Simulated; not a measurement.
**Ligand exchange: C2H3AlF2 + C3HF5O → C2H4AlF + C3F6O**

Species: C2H3AlF2 `C=[CH][Al]([F])[F]`, singlet; C3HF5O `FC(F)C1(F)OC1(F)F`, singlet; C2H4AlF `C=[CH][AlH][F]`, singlet; C3F6O (hexafluoropropylene oxide) `FC(F)(F)C1(F)OC1(F)F`, singlet. The partners trade F for H: Al–F and C–H bonds give way to Al–H and C–F.

Shapes, held fixed at every level: PBE0-D4/def2-TZVP. Flexible molecules stand in one conformer, not always the lowest. Programs: an electronic-structure code. The zero-point and thermal change to 298 K, harmonic and unscaled (PBE0-D4/def2-TZVP), is -12.0 kJ/mol.

Question: Estimate ΔH(298 K) of this reaction.

Answer: The highest level, CCSD(T)/CBS estimate, gives ΔH(298 K) = +220.5 kJ/mol; the levels span +187.4 to +222.4. The column of differences is taken from that level and isn't an error. No measured value is set beside it here. The CBS estimate extrapolates MP2 from def2-TZVPP and def2-QZVPP and adds CCSD(T) − MP2 in the triple-zeta set, cores frozen.

| level | kind | ΔH(298 K) (kJ/mol) | less CCSD(T)/CBS estimate |
| --- | --- | --- | --- |
| HF/def2-TZVPP | Hartree–Fock | +210.4 | -10.1 |
| B3LYP-D4/def2-TZVPP | global hybrid | +213.6 | -6.9 |
| wB97M-V/def2-TZVPP | range-separated hybrid | +204.8 | -15.7 |
| MP2/def2-TZVPP | perturbation theory | +222.4 | +1.9 |
| CCSD(T)/def2-SVP | coupled cluster or CI | +187.4 | -33.1 |
| CCSD(T)/def2-TZVPP | coupled cluster or CI | +212.9 | -7.6 |
| CCSD/def2-TZVPP | coupled cluster or CI | +215.0 | -5.5 |
| CCSD(T)/CBS estimate | coupled cluster or CI | +220.5 | 0.0 |

Cost: 20 of the runs behind this (inputs of 8 to 10 atoms) needed 1.6 s to 1.9 min of wall time each (median 9.5 s), on 2 to 3 threads (processor not recorded), plus one NVIDIA H100 GPU for 10 of the runs. Some GPUs were shared, and the program was a development build.
